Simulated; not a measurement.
Consider the substitution at a C–Si bond: `CC[SiH](Cl)Cl` + `CCO` → `CCOCC` + `Cl[SiH2]Cl`.

Calculated with an electronic-structure code (gas phase, PBE0-D4/def2-TZVP geometries, no zero-point term in ΔE). CBS: MP2 limit from def2 TZ/QZ plus the TZ coupled-cluster correction, frozen cores. Functionals use def2-TZVPP. Each species was taken in one conformer, which may not be the lowest.

```csv
level,ΔE (kJ/mol)
PBE0-D4,79.5
CCSD(T)/def2-TZVPP,75.1
MP2/def2-QZVPP,84.0
CCSD/CBS(def2),77.8
```

**Question.** What does CCSD(T)/CBS give? (Best estimate.)

**Answer.** Computed: +78.7 kJ/mol. The listed levels differ from it by 0.8, -3.6, 5.3, -0.9 kJ/mol.

Largest T1 diagnostic among the species: 0.010.

Leaving LDA and LC-ωPBE aside and taking each functional with its dispersion term where it has one, the values, not all of them listed here, spread over 8.6 kJ/mol, from CAM-B3LYP-D4 to PBE0-D4. The D4 term adds +5.1 kJ/mol with B3LYP and +2.7 kJ/mol with PBE0; it sums over pairs of atoms, weighted by their polarisabilities, and B3LYP, whose exchange is more repulsive, gets the larger term. At CCSD(T), def2-SVP lies −18.2 kJ/mol from the extrapolated value and def2-TZVPP −3.6 kJ/mol.

B3LYP here is the variant with VWN-RPA as its local correlation; programs differ in this.

CCSD(T)/CBS has its own doubt, a few kJ/mol and more with outer-core shells, so smaller differences from it don't rank the levels.

Wall times of runs on species here (5 to 15 atoms): PBE0-D4/def2-TZVPP single point (4 runs), 1.8 to 13 s each; PBE0-D4/def2-TZVP vibrational analysis (3 runs), 25 s to 1.9 min each. They ran on 2 to 4 threads of Intel Xeon 6975P-C (where recorded). Some hosts were shared with other jobs. The program was a development build.
